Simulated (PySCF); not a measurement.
# [PtMe(CO)3]-: computed shieldings and shifts

[PtMe(CO)3]-, [C4H3O3Pt]-, point group C1.

Geometry:
```json
{"atom": "Pt1", "x (Å)": "0.035", "y (Å)": "-0.009", "z (Å)": "-0.682"}
{"atom": "C2", "x (Å)": "-0.020", "y (Å)": "-0.005", "z (Å)": "1.540"}
{"atom": "H3", "x (Å)": "-1.055", "y (Å)": "0.076", "z (Å)": "1.907"}
{"atom": "H4", "x (Å)": "0.553", "y (Å)": "0.843", "z (Å)": "1.946"}
{"atom": "H5", "x (Å)": "0.413", "y (Å)": "-0.933", "z (Å)": "1.946"}
{"atom": "C6", "x (Å)": "1.935", "y (Å)": "-0.013", "z (Å)": "-0.988"}
{"atom": "O7", "x (Å)": "3.089", "y (Å)": "-0.013", "z (Å)": "-1.100"}
{"atom": "C8", "x (Å)": "-0.914", "y (Å)": "1.620", "z (Å)": "-1.061"}
{"atom": "O9", "x (Å)": "-1.506", "y (Å)": "2.605", "z (Å)": "-1.212"}
{"atom": "C10", "x (Å)": "-0.918", "y (Å)": "-1.637", "z (Å)": "-1.056"}
{"atom": "O11", "x (Å)": "-1.513", "y (Å)": "-2.620", "z (Å)": "-1.208"}
```

Total charge -1.

GIAO calculations in PySCF 2.14 on the PBE0-D3(BJ)/def2-SVP structure: isolated species, scalar relativity only through the core potential, equivalent atoms averaged; basis pcSseg-1 (def2-TZVP on Pt).

**Question.** Give the isotropic shieldings (ppm) with KT2, PBE0.

**Answer.** 
| atoms | environment | KT2 | PBE0 |
| --- | --- | --- | --- |
| O7/O9/O11 | oxygen bonded to C | -58.8 | -72.3 |
| C6/C8/C10 | carbon bonded to O, Pt | -17.3 | -37.8 |
| C2 | carbon bonded to Pt, 3 H | 208.0 | 213.1 |
| H3/H4/H5 | hydrogen on a carbon bonded to Pt | 31.48 | 31.73 |
| HOMO–LUMO gap (eV) | – | 3.04 | 4.73 |

**Question.** And the chemical shifts, against references computed in the same way?

**Answer.** 
```
    atoms  nucleus, reference    KT2   PBE0
O7/O9/O11       $^{17}$O, H2O  389.5  406.9
C6/C8/C10       $^{13}$C, TMS  200.5  222.3
       C2       $^{13}$C, TMS  -24.8  -28.7
 H3/H4/H5        $^{1}$H, TMS  -0.30  -0.47
```

**Question.** Which part of the shielding of O7/O9/O11 depends on the functional?

**Answer.** Diamagnetic: KT2 406, PBE0 404 ppm; paramagnetic: KT2 -464, PBE0 -476 ppm. The diamagnetic part, set mainly by inner electrons, hardly moves; the paramagnetic part goes with low-lying magnetically allowed excitations and carries the spread.

Pt is described by an effective core potential, so it has no shielding of its own here; spin–orbit effects on the atoms bonded to it, which can be large, are absent, and the values of these neighbours are rough. Unscaled 17O shifts of doubly bonded oxygen tend to come out too high, by tens of ppm or more. Experimental scales use liquid or dissolved standards, which lie at an offset from isolated H2O (liquid H2O: subtract about 36 ppm).

Wall time of the runs with 11 atoms in the input: PBE0/pcSseg-1 Pt:def2-TZVP NMR shielding, 41 s; KT2/pcSseg-1 Pt:def2-TZVP NMR shielding, 45 s. They ran on one thread of AMD EPYC 7R43. This isn't a like-for-like benchmark. The hosts were shared, so the times are rough.
